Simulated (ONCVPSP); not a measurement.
## PBEsol ONCV dataset for terbium, scalar-relativistic all-electron reference.

Input for ONCVPSP 4.0.1:

```
# ATOM AND REFERENCE CONFIGURATION
# atsym  z   nc   nv     iexc    psfile
  Tb 65.00   10    4  -116133      upf
#
#   n    l    f
    1    0    2.00
    2    0    2.00
    2    1    6.00
    3    0    2.00
    3    1    6.00
    3    2   10.00
    4    0    2.00
    4    1    6.00
    4    2   10.00
    4    3    8.00
    5    0    2.00
    5    1    6.00
    5    2    1.00
    6    0    1.00
#
# PSEUDOPOTENTIAL AND OPTIMIZATION
# lmax
    3
#
#   l,   rc,      ep,       ncon, nbas, qcut
    0    2.30    0.00    5    9    5.10
    1    1.80    0.00    3    6    6.00
    2    1.80    0.00    4    8    6.20
    3    2.15    0.43    3    8    4.50
#
# LOCAL POTENTIAL
# lloc, lpopt,  rc(5),   dvloc0
    2    5    1.80    0.00
#
# VANDERBILT-KLEINMAN-BYLANDER PROJECTORs
# l, nproj, debl
    0    2    3.20
    1    2    2.70
    2    0    3.30
    3    2    3.50
#
# MODEL CORE CHARGE
# icmod, fcfact, rcfact
    1    0.55    0.00
#
# LOG DERIVATIVE ANALYSIS
# epsh1, epsh2, depsh
   -4.00    5.00    0.02
#
# OUTPUT GRID
# rlmax, drl
    6.00    0.01
#
# TEST CONFIGURATIONS
# ncnf
    4
# nvcnf
#   n    l    f
    4
    5    0    2.00
    5    1    6.00
    5    2    1.00
    6    0    2.00
#
    4
    5    0    2.00
    5    1    6.00
    5    2    1.00
    6    0    0.00
#
    4
    5    0    2.00
    5    1    6.00
    5    2    0.00
    6    0    0.00
#
    5
    5    0    2.00
    5    1    6.00
    5    2    1.00
    6    0    1.00
    6    1    1.00
#
```

Command:

```bash
oncvpsp.x < Tb.dat > Tb.out
```

Resulting log (shortened: citation, most of the input echo, consistency checks and plot data are left out):

```
ONCVPSP  (Optimized Norm-Conservinng Vanderbilt PSeudopotential)
scalar-relativistic version 4.0.1

#   n    l    f        energy (Ha)
    1    0    2.00    -1.9055906E+03
    2    0    2.00    -3.1630855E+02
    2    1    6.00    -2.8114146E+02
    3    0    2.00    -7.0557444E+01
    3    1    6.00    -5.9714608E+01
    3    2   10.00    -4.5582934E+01
    4    0    2.00    -1.4367290E+01
    4    1    6.00    -1.0792321E+01
    4    2   10.00    -5.8862155E+00
    4    3    8.00    -5.6662435E-01
    5    0    2.00    -2.1212478E+00
    5    1    6.00    -1.2610681E+00
    5    2    1.00    -3.0765172E-01
    6    0    1.00    -3.4638656E-01

Reference configufation results
  iterations    33
  all-electron total energy (Ha)   -1.17046128D+04

Begin loop to  construct optimized pseudo wave functions
and semi-local pseudopoentials for all angular momenta

Calculating optimized projector #   1

 for l=   0

    Fraction of norm inside rc  0.974282
    Optimizing pswf for qcut=   5.11 a_B^-1,  ecut=  13.04 Ha
    Residual kinetic energy error=  5.23D-05 Ha

    Energy error per electron        Cutoff
         Ha          eV             Ha
         0.01000     0.27211        6.93
         0.00100     0.02721       10.11
         0.00010     0.00272       12.27
         0.00001     0.00027       37.55

Calculating optimized projector #   2

 for l=   0

    Fraction of norm inside rc  0.110261
    Optimizing pswf for qcut=   5.11 a_B^-1,  ecut=  13.04 Ha
    Residual kinetic energy error=  4.89D-05 Ha

    Energy error per electron        Cutoff
         Ha          eV             Ha
         0.01000     0.27211        3.81
         0.00100     0.02721        9.57
         0.00010     0.00272       12.22
         0.00001     0.00027       26.76

   Wellstate for l =  1  n =  7
     eigenvalue =   1.4389
     asymptotic potential =   1.9389
     half-point radius =  3.6811

Calculating optimized projector #   1

 for l=   1

    Fraction of norm inside rc  0.730652
    Optimizing pswf for qcut=   5.99 a_B^-1,  ecut=  17.96 Ha
    Residual kinetic energy error=  5.04D-05 Ha

    Energy error per electron        Cutoff
         Ha          eV             Ha
         0.01000     0.27211        5.71
         0.00100     0.02721       13.30
         0.00010     0.00272       16.87
         0.00001     0.00027       38.64

Calculating optimized projector #   2

 for l=   1

    Fraction of norm inside rc  0.074579
    Optimizing pswf for qcut=   5.99 a_B^-1,  ecut=  17.96 Ha
    Residual kinetic energy error=  1.53D-04 Ha

    Energy error per electron        Cutoff
         Ha          eV             Ha
         0.01000     0.27211        6.04
         0.00100     0.02721       14.46
         0.00010     0.00272       19.72
         0.00001     0.00027       43.60

Calculating optimized projector #   1

 for l=   2

    Fraction of norm inside rc  0.272646
    Optimizing pswf for qcut=   6.20 a_B^-1,  ecut=  19.23 Ha
    Residual kinetic energy error=  4.71D-06 Ha

    Energy error per electron        Cutoff
         Ha          eV             Ha
         0.01000     0.27211        6.34
         0.00100     0.02721        8.70
         0.00010     0.00272       10.83
         0.00001     0.00027       17.14

   Wellstate for l =  3  n =  5
     eigenvalue =   0.4300
     asymptotic potential =   0.9300
     half-point radius =  4.0875

   Wellstate for l =  3  n =  7
     eigenvalue =   3.9300
     asymptotic potential =   4.4300
     half-point radius =  3.4496

Calculating optimized projector #   1

 for l=   3

    Fraction of norm inside rc  0.119652
    Optimizing pswf for qcut=   4.50 a_B^-1,  ecut=  10.14 Ha
    Residual kinetic energy error=  3.17D-03 Ha

    Energy error per electron        Cutoff
         Ha          eV             Ha
         0.01000     0.27211        7.65
         0.00100     0.02721       28.43
         0.00010     0.00272       76.80

Calculating optimized projector #   2

 for l=   3

    Fraction of norm inside rc  0.173429
    Optimizing pswf for qcut=   4.50 a_B^-1,  ecut=  10.14 Ha
    Residual kinetic energy error=  1.79D-01 Ha

    Energy error per electron        Cutoff
         Ha          eV             Ha
         0.01000     0.27211       73.61
         0.00100     0.02721      119.57

Construct Vanderbilt / Kleinmman-Bylander projectors

B matrix Hermiticity error, ll=   0
   1   2    1.7097E-04

  Orthonormal projector coefficients  2.7018E+00 -1.3155E-01

B matrix Hermiticity error, ll=   1
   1   2   -2.8886E-04

  Orthonormal projector coefficients  2.3387E+00 -1.2708E-01

B matrix Hermiticity error, ll=   3
   1   2   -1.8926E-04

  Orthonormal projector coefficients -1.9167E+01  2.1917E+00

Model core correction analysis
  based on d2Exc/dn_idn_j

d2excae - all-electron derivatives

   -2.550806D-02   -2.221049D-02   -8.643688D-03   -1.352524D-03
   -2.229453D-02   -2.206410D-02   -1.084447D-02   -1.161973D-03
   -9.092023D-03   -1.154252D-02   -8.434511D-03   -8.978239D-04
   -1.775016D-03   -1.981471D-03   -1.761076D-03   -4.556833D-04

d2excps - pseudofunction derivatives with no core correction

   -4.276429D-02   -3.090278D-02   -1.072848D-02   -3.085390D-03
   -3.100149D-02   -2.884631D-02   -1.298582D-02   -1.850951D-03
   -1.125087D-02   -1.379906D-02   -9.500172D-03   -1.051880D-03
   -3.578377D-03   -2.805520D-03   -2.057542D-03   -6.617778D-04

rms 2nd derivative error    5.714707E-03

Polynomial model core charge

d2excps - pseudofunction derivatives with core correction

   -2.211468D-02   -2.025294D-02   -8.417831D-03   -1.177188D-03
   -2.033680D-02   -2.167628D-02   -1.101427D-02   -1.027202D-03
   -8.866050D-03   -1.171230D-02   -8.524482D-03   -8.886543D-04
   -1.599581D-03   -1.846659D-03   -1.752059D-03   -4.404216D-04

rms 2nd derivative error    1.106689E-03

Pseudoatom total energy  -37.879856

Diagnostic tests using Vanderbilt-Kleinman-Bylander pseudopotentials
  1 or more projectors used as specified by nproj input data

   l    rcore       rmatch      e in        delta e   norm test  slope test

   0   2.3046236   2.3745970  -2.1212478   0.0000002   1.0001969   1.0001857
   0   2.3046236   2.3745970  -0.3463866   0.0000010   1.0000146   1.0000126

   1   1.8033615   1.8581155  -1.2610681   0.0000192   1.0001268   1.0001684
   1   1.8033615   1.8581155   1.4389319   0.0000411   1.0002452   1.0002452

   2   1.8033615   1.8581155  -0.3076517   0.0000041   1.0000071   1.0000663

   3   2.1578548   2.2233719   0.4300000  -0.0010952   1.0000860   1.0000860
   3   2.1578548   2.2233719   3.9300000  -0.0027217   1.0015119   1.0015119

 Testing for bound ghosts
   n   l    E NL Schr. Eq   E Basis Diag.   E Cutoff

   1   0       -2.121248       -2.121247     66.19
   2   0       -0.346386       -0.335655     66.19

   2   1       -1.261049       -1.260990     47.59

   4   3       -0.040144        0.159403     82.68

 Testing for highly-localized positive-energy ghosts
       l    <radius>/rc     E Basis Diag.   E Cutoff

Test configuration 0

   n   l     f        eae           eps        diff
   1   0  2.0000-1905.59061245
   2   0  2.0000 -316.30854960
   2   1  6.0000 -281.14146397
   3   0  2.0000  -70.55744400
   3   1  6.0000  -59.71460797
   3   2 10.0000  -45.58293430
   4   0  2.0000  -14.36729013
   4   1  6.0000  -10.79232119
   4   2 10.0000   -5.88621547
   4   3  8.0000   -0.56662435
   5   0  2.0000   -2.12124782   -2.12124763    1.93D-07
   5   1  6.0000   -1.26106810   -1.26104892    1.92D-05
   5   2  1.0000   -0.30765172   -0.30764761    4.11D-06
   6   0  1.0000   -0.34638656   -0.34638557    9.87D-07

    Total energies and differences
      AE_ref= -1.17046128D+04  AE_tst= -1.17046128D+04  dif=  0.00D+00
      PS_ref= -3.78798563D+01  PS_tst= -3.78798563D+01  dif=  7.11D-15
      PSP excitation error= -7.11D-15

Test configuration 1

   n   l     f        eae           eps        diff
   1   0  2.0000-1905.35335039
   2   0  2.0000 -316.07245909
   2   1  6.0000 -280.90530196
   3   0  2.0000  -70.32169210
   3   1  6.0000  -59.47884772
   3   2 10.0000  -45.34718712
   4   0  2.0000  -14.13143911
   4   1  6.0000  -10.55645052
   4   2 10.0000   -5.65036269
   4   3  8.0000   -0.33090582
   5   0  2.0000   -1.88523840   -1.88327535    1.96D-03
   5   1  6.0000   -1.02536119   -1.02434590    1.02D-03
   5   2  1.0000   -0.08988127   -0.08969264    1.89D-04
   6   0  2.0000   -0.15494944   -0.15481453    1.35D-04

    Total energies and differences
      AE_ref= -1.17046128D+04  AE_tst= -1.17048616D+04  dif= -2.49D-01
      PS_ref= -3.78798563D+01  PS_tst= -3.81286409D+01  dif= -2.49D-01
      PSP excitation error= -3.94D-05

Test configuration 2

   n   l     f        eae           eps        diff
   1   0  2.0000-1905.86865515
   2   0  2.0000 -316.58481592
   2   1  6.0000 -281.41785195
   3   0  2.0000  -70.83281461
   3   1  6.0000  -59.98999639
   3   2 10.0000  -45.85835753
   4   0  2.0000  -14.64287827
   4   1  6.0000  -11.06797774
   4   2 10.0000   -6.16190809
   4   3  8.0000   -0.84196350
   5   0  2.0000   -2.39700708   -2.40142302   -4.42D-03
   5   1  6.0000   -1.53510341   -1.53777904   -2.68D-03
   5   2  1.0000   -0.55642524   -0.55755368   -1.13D-03

    Total energies and differences
      AE_ref= -1.17046128D+04  AE_tst= -1.17041641D+04  dif=  4.49D-01
      PS_ref= -3.78798563D+01  PS_tst= -3.74306669D+01  dif=  4.49D-01
      PSP excitation error= -4.73D-04

Test configuration 3

   n   l     f        eae           eps        diff
   1   0  2.0000-1906.28922362
   2   0  2.0000 -317.00732399
   2   1  6.0000 -281.84046151
   3   0  2.0000  -71.25064831
   3   1  6.0000  -60.40788979
   3   2 10.0000  -46.27701165
   4   0  2.0000  -15.06092321
   4   1  6.0000  -11.48643241
   4   2 10.0000   -6.58107898
   4   3  8.0000   -1.25948845
   5   0  2.0000   -2.81288076   -2.82718251   -1.43D-02
   5   1  6.0000   -1.93968270   -1.95086635   -1.12D-02

    Total energies and differences
      AE_ref= -1.17046128D+04  AE_tst= -1.17034351D+04  dif=  1.18D+00
      PS_ref= -3.78798563D+01  PS_tst= -3.66980002D+01  dif=  1.18D+00
      PSP excitation error= -4.15D-03

Test configuration 4

   n   l     f        eae           eps        diff
   1   0  2.0000-1905.40258682
   2   0  2.0000 -316.12121216
   2   1  6.0000 -280.95405355
   3   0  2.0000  -70.37032772
   3   1  6.0000  -59.52748291
   3   2 10.0000  -45.39582432
   4   0  2.0000  -14.18023480
   4   1  6.0000  -10.60526551
   4   2 10.0000   -5.69918686
   4   3  8.0000   -0.37970141
   5   0  2.0000   -1.93455085   -1.93414093    4.10D-04
   5   1  6.0000   -1.07413496   -1.07386450    2.70D-04
   5   2  1.0000   -0.12789131   -0.12780697    8.43D-05
   6   0  1.0000   -0.18245413   -0.18239933    5.48D-05
   6   1  1.0000   -0.07072404   -0.07071893    5.11D-06

    Total energies and differences
      AE_ref= -1.17046128D+04  AE_tst= -1.17047524D+04  dif= -1.40D-01
      PS_ref= -3.78798563D+01  PS_tst= -3.80195039D+01  dif= -1.40D-01
      PSP excitation error=  4.52D-05
```

The run took about 6.2 s on one core of a shared server CPU.
